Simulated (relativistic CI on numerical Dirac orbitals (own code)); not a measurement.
## Db⁶⁶⁺: computed level list

These numbers are calculated, not measured: Dirac-Coulomb-Breit CI, orbitals from a KLI potential per configuration, QED by a radiative potential, unscaled Slater integrals (own radial code, finite nucleus).

CI space (outside the closed core [Ar] 3d10): 4s²4p⁶4d³, 4s²4p⁶4d²4f, 4s²4p⁵4d⁴, 4s4p⁶4d⁴, 4s4p⁶4d³4f, 4s²4p⁶4d4f5s, 4s²4p⁶4d²5s, 4s²4p⁶4d²5p, 4s²4p⁶4d²5d, 4s²4p⁵4d³5s, 4s²4p⁶4d4f², 4s²4p⁶4f³, 4s4p⁶4d4f³, 4s²4p⁶4f²5s, 4s²4p⁶4f²5p, 4s²4p⁶4d5s², 4s²4p⁶4f5s², 4s4p⁶4d4f5s², 4s²4p⁶5s²5p. Double excitations out of closed p, d and f shells are left out; levels of such configurations are missing from the list, as are those of other unlisted configurations, and high levels can miss mixing partners. These lack a partner that the ground configuration has and come out too high: 4s²4p⁶4d²5d, 4s²4p⁵4d³5s.

The lowest level is 4s²4p⁶4d³ ²D3/2, with 43 % of that term; Hund's rules for 4s²4p⁶4d³ give ⁴F with J = 3/2, of which the calculation keeps J, while another term leads.

| No. | Configuration | Term | J | E (Ry) | % | Next component (%) | Lifetime (s) |
| --- | --- | --- | --- | --- | --- | --- | --- |
| 1 | 4s²4p⁶4d³ | ²D | 3/2 | 0.0000 | 43 | 38 ⁴F |  |
| 2 | 4s²4p⁶4d³ | ⁴F | 5/2 | 8.0756 | 77 | 20 ²D | 6.87e-08 |
| 3 | 4s²4p⁶4d³ | ⁴P | 3/2 | 8.3278 | 38 | 35 ⁴F | 8.89e-08 |
| 4 | 4s²4p⁶4d³ | ²H | 9/2 | 8.5951 | 50 | 40 ²G |  |
| 5 | 4s²4p⁶4d³ | ⁴P | 1/2 | 8.6007 | 55 | 45 ²P | 2.40e-07 |
| 6 | 4s²4p⁶4d³ | ²G | 7/2 | 8.6182 | 51 | 25 ²F | 3.71e-05 |
| 7 | 4s²4p⁶4d³ | ²D | 5/2 | 9.7924 | 53 | 25 ²F | 1.15e-06 |
| 8 | 4s²4p⁶4d³ | ⁴F | 7/2 | 16.5632 | 73 | 24 ²G | 4.16e-08 |
| 9 | 4s²4p⁶4d³ | ⁴F | 9/2 | 16.8444 | 47 | 39 ²H | 7.00e-08 |
| 10 | 4s²4p⁶4d³ | ⁴P | 3/2 | 17.0164 | 40 | 36 ²D | 3.90e-08 |
| 11 | 4s²4p⁶4d³ | ²P | 1/2 | 17.1720 | 55 | 45 ⁴P | 5.69e-08 |
| 12 | 4s²4p⁶4d³ | ⁴P | 5/2 | 17.1803 | 49 | 30 ²D | 6.53e-08 |
| 13 | 4s²4p⁶4d³ | ²H | 11/2 | 17.3142 | 100 |  | 1.88e-07 |
| 14 | 4s²4p⁶4d³ | ²F | 7/2 | 17.6906 | 73 | 25 ²G | 1.48e-07 |
| 15 | 4s²4p⁶4d³ | ²F | 5/2 | 17.7121 | 46 | 40 ²D | 1.13e-07 |
| 16 | 4s²4p⁶4d³ | ²D | 3/2 | 18.6764 | 85 | 11 ²P | 9.28e-08 |
| 17 | 4p⁵4d⁴(1S) | ²P° | 3/2 | 20.8356 | 20 | 19 ⁴D° | 2.71e-11 |
| 18 | 4s²4p⁶4d³ | ²G | 9/2 | 25.3271 | 46 | 44 ⁴F | 3.76e-08 |
| 19 | 4s²4p⁶4d³ | ²P | 3/2 | 25.9293 | 46 | 35 ²D | 3.66e-08 |
| 20 | 4s²4p⁶4d³ | ²D | 5/2 | 26.3945 | 56 | 21 ²F | 3.39e-08 |
| 21 | 4p⁵4d⁴(3P) | ⁴D° | 5/2 | 28.4799 | 29 | 21 ⁶D° | 3.00e-11 |
| 22 | 4p⁵4d⁴(5D) | ⁴P° | 1/2 | 28.9271 | 27 | 25 ²P° | 1.76e-11 |
| 23 | 4p⁵4d⁴(3P) | ²D° | 3/2 | 28.9948 | 26 | 22 ⁴F° | 3.46e-11 |
| 24 | 4p⁵4d⁴(1D) | ²F° | 7/2 | 29.0044 | 25 | 23 ⁴D° | 3.47e-11 |
| 25 | 4p⁵4d⁴(3F) | ⁴F° | 9/2 | 29.0227 | 26 | 22 ²G° | 3.65e-11 |
| 26 | 4p⁵4d⁴(1G) | ²H° | 11/2 | 29.2779 | 31 | 29 ⁴G° | 7.53e-11 |
| 27 | 4p⁵4d⁴(1G) | ²G° | 7/2 | 29.4201 | 21 | 21 ²F° | 2.18e-11 |
| 28 | 4p⁵4d⁴(1G) | ²F° | 5/2 | 29.6634 | 24 | 22 ²D° | 2.11e-11 |
| 29 | 4p⁵4d⁴(3F) | ⁴D° | 3/2 | 29.9480 | 21 | 17 ⁴P° | 2.00e-11 |
| 30 | 4p⁵4d⁴(3F) | ⁴D° | 5/2 | 30.0573 | 22 | 18 ²D° | 1.37e-11 |
| 31 | 4p⁵4d⁴(3F) | ²G° | 9/2 | 30.2221 | 32 | 20 ⁴F° | 6.56e-11 |
| 32 | 4p⁵4d⁴(3D) | ²F° | 7/2 | 30.3981 | 25 | 23 ⁴F° | 3.97e-11 |
| 33 | 4p⁵4d⁴(1G) | ²F° | 5/2 | 30.4324 | 26 | 19 ⁴G° | 2.04e-12 |
| 34 | 4p⁵4d⁴(1F) | ²D° | 3/2 | 30.8594 | 27 | 20 ⁴F° | 1.25e-12 |
| 35 | 4p⁵4d⁴(5D) | ⁴D° | 1/2 | 30.9268 | 24 | 22 ²P° | 8.74e-13 |
| 36 | 4d²(3F)4f | ⁴H° | 7/2 | 31.9412 | 44 | 40 ²G° | 1.26e-10 |
| 37 | 4d²(3F)4f | ⁴I° | 9/2 | 32.0274 | 56 | 33 ²H° | 1.06e-10 |
| 38 | 4d²(1D)4f | ²P° | 1/2 | 33.4919 | 30 | 17 4s²4p⁵4d⁴ ⁴D° | 2.65e-13 |
| 39 | 4d²(1S)4f | ²F° | 5/2 | 33.6372 | 42 | 29 ⁴G° | 1.05e-10 |
| 40 | 4d²(1D)4f | ²F° | 7/2 | 35.1552 | 24 | 18 ⁴G° | 3.90e-12 |
| 41 | 4d²(3F)4f | ⁴F° | 5/2 | 35.3607 | 21 | 19 ⁴D° | 2.17e-12 |
| 42 | 4d²(3F)4f | ⁴I° | 11/2 | 35.4339 | 28 | 25 ²H° | 4.78e-12 |
| 43 | 4d²(3F)4f | ⁴D° | 3/2 | 35.4539 | 21 | 19 ⁴P° | 7.41e-13 |
| 44 | 4d²(3F)4f | ⁴H° | 9/2 | 35.4822 | 29 | 24 ²G° | 4.78e-12 |
| 45 | 4d²(3F)4f | ²D° | 3/2 | 35.7345 | 24 | 17 ²P° | 1.37e-13 |
| 46 | 4d²(3F)4f | ²F° | 5/2 | 36.0956 | 28 | 23 ⁴G° | 1.03e-13 |
| 47 | 4p⁵4d⁴(5D) | ⁶D° | 7/2 | 36.5790 | 18 | 15 4s²4p⁶4d²4f ²F° | 8.70e-12 |
| 48 | 4p⁵4d⁴(5D) | ⁶D° | 9/2 | 36.7484 | 26 | 15 ⁴H° | 4.95e-11 |
| 49 | 4p⁵4d⁴(3P) | ⁴D° | 7/2 | 36.8184 | 22 | 15 4s²4p⁶4d²4f ²F° | 7.86e-12 |
| 50 | 4p⁵4d⁴(5D) | ⁴P° | 1/2 | 37.0152 | 33 | 27 ⁴D° | 4.81e-11 |
| 51 | 4p⁵4d⁴(3F) | ⁴G° | 11/2 | 37.1123 | 35 | 23 ⁴H° | 4.43e-11 |
| 52 | 4p⁵4d⁴(5D) | ⁴F° | 3/2 | 37.1519 | 28 | 23 ²P° | 9.89e-12 |
| 53 | 4p⁵4d⁴(5D) | ⁶P° | 5/2 | 37.2197 | 23 | 22 ⁴F° | 3.68e-11 |
| 54 | 4p⁵4d⁴(3H) | ⁴I° | 13/2 | 37.3690 | 45 | 43 ⁴H° | 5.55e-11 |
| 55 | 4p⁵4d⁴(3H) | ²G° | 7/2 | 37.4353 | 22 | 22 ⁴F° | 1.29e-11 |
| 56 | 4s²4p⁵4d⁴ | ⁴G° | 11/2 | 37.5172 | 30 | 27 ²I° | 8.68e-11 |
| 57 | 4p⁵4d⁴(1I) | ²K° | 15/2 | 37.5876 | 56 | 44 ⁴I° | 1.27e-04 |
| 58 | 4s²4p⁵4d⁴ | ²G° | 9/2 | 37.5947 | 31 | 19 ⁴H° | 3.21e-11 |
| 59 | 4p⁵4d⁴(3F) | ⁴F° | 7/2 | 37.6184 | 26 | 16 ⁴G° | 9.98e-12 |
| 60 | 4p⁵4d⁴(3F) | ⁴F° | 5/2 | 37.6710 | 22 | 20 ²D° | 3.19e-11 |
| 61 | 4p⁵4d⁴(3D) | ⁴P° | 3/2 | 37.8142 | 25 | 18 ⁴D° | 7.70e-12 |
| 62 | 4p⁵4d⁴(3G) | ²H° | 9/2 | 37.8251 | 40 | 21 ⁴G° | 1.21e-11 |
| 63 | 4p⁵4d⁴(1G) | ²F° | 5/2 | 37.8831 | 23 | 23 ⁴D° | 6.82e-12 |
| 64 | 4p⁵4d⁴(3P) | ⁴D° | 7/2 | 38.1027 | 26 | 19 ⁴G° | 3.03e-12 |
| 65 | 4p⁵4d⁴(1I) | ²I° | 13/2 | 38.1127 | 56 | 27 ⁴H° | 8.77e-11 |
| 66 | 4p⁵4d⁴(1G) | ²F° | 5/2 | 38.1574 | 26 | 18 ⁴G° | 2.55e-12 |
| 67 | 4p⁵4d⁴(3G) | ⁴G° | 9/2 | 38.1728 | 32 | 30 ²G° | 4.26e-12 |
| 68 | 4p⁵4d⁴(1G) | ²H° | 11/2 | 38.1957 | 49 | 25 ⁴H° | 3.76e-12 |
| 69 | 4p⁵4d⁴(3F) | ²D° | 3/2 | 38.3645 | 42 | 33 ⁴F° | 6.05e-12 |
| 70 | 4p⁵4d⁴(3H) | ⁴G° | 7/2 | 38.5357 | 28 | 16 ²F° | 1.97e-12 |

Energies count from the lowest computed level; ° marks odd parity; lifetimes are radiative, by E1, M1, E2, M2, E3 decay to levels of this space only; some are left blank where a channel outside the calculation adds to the decay or the decay crosses a small, uncertain gap. Percentages are summed over parent terms; the parents shown are those of the largest component, closed shells are left out there.

The mean weight of the leading LS term, summed over parents, in these 70 levels is 37 %, and that of the leading jj configuration (from the same eigenvectors) 92 %, so jj coupling describes them better and the LS labels are nominal.

At this charge energies of transitions that change n are usually good to better than 1 %, and those within a shell (Δn = 0) to a few per cent.

LS names give the leading component of a level, which can be under half, so a name can repeat, a term be missing and a line seem to break the LS rules.

The calculation behind this took 1.2 s of wall time on one thread of Intel Xeon 6975P-C (Granite Rapids). The host was shared, so the time is rough.
